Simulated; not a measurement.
All-electron atom: the rutherfordium ion Rf10+ in [Hg] 5f8 6p5.5 7p0.5 (fractional occupations, a model configuration).

All-electron calculation, scalar-relativistic Kohn-Sham, OLYP, spin-polarised, spherical densities, point nucleus; open shells are filled with parallel spins first (spin-orbit coupling, left out, can overturn this in heavy ions). Program: a radial shooting solver on a logarithmic mesh with Libxc functionals.

Energy parts (Ry):
part                        energy
total                  -77012.4628
kinetic                 97190.3670
electron-nucleus      -199777.0390
Hartree                 26769.8693
exchange-correlation    -1195.6601

Orbitals (lengths in bohr, moments of r in powers of bohr; r(max) is where P^2 peaks):
orbital,occ.,eigenvalue (Ry),<r^2>,r(max)
1s up,1,-11648.51,0.0001797,0.006309
1s down,1,-11648.50,0.0001797,0.006309
2s up,1,-2301.176,0.002643,0.03933
2s down,1,-2301.168,0.002643,0.03933
2p up,3,-1808.745,0.002577,0.03521
2p down,3,-1808.735,0.002577,0.03521
3s up,1,-613.5539,0.01705,0.1126
3s down,1,-613.4469,0.01704,0.1126
3p up,3,-480.7153,0.01949,0.1191
3p down,3,-480.5988,0.01949,0.1191
3d up,5,-388.6407,0.01645,0.09802
3d down,5,-388.5458,0.01644,0.09801
4s up,1,-177.4246,0.07674,0.2496
4s down,1,-177.3495,0.07674,0.2496
4p up,3,-134.3203,0.09375,0.2738
4p down,3,-134.2537,0.09371,0.2739
4d up,5,-99.21872,0.1010,0.2762
4d down,5,-99.14307,0.1010,0.2762
4f up,7,-64.68786,0.09360,0.2344
4f down,7,-64.57741,0.09349,0.2345
5s up,1,-52.58674,0.3042,0.5031
5s down,1,-52.27672,0.3031,0.5025
5p up,3,-38.48051,0.3955,0.5675
5p down,3,-38.10817,0.3940,0.5665
5d up,5,-25.99238,0.5092,0.6261
5d down,5,-25.58589,0.5083,0.6247
6s up,1,-17.76084,1.202,0.9974
6s down,1,-17.42114,1.219,1.001
5f up,7,-14.20084,0.7555,0.7093
5f down,1,-13.79371,0.7642,0.7077
6p up,3,-13.55291,1.654,1.164
6p down,2.5,-13.30293,1.690,1.172
7p down,0,-6.93283,5.665,2.272
7p up,0.5,-6.90253,5.634,2.241

The highest occupied level is 7p up at -93.914 eV. The configuration is held as typed, so some empty levels lie below it. Spin moment in Bohr magnetons: 7. The density falls to 0.001 e/bohr^3 at r = 3.12 bohr.

Time and hardware: the run behind this needed 0.38 s (wall time) on one thread (processor not recorded).
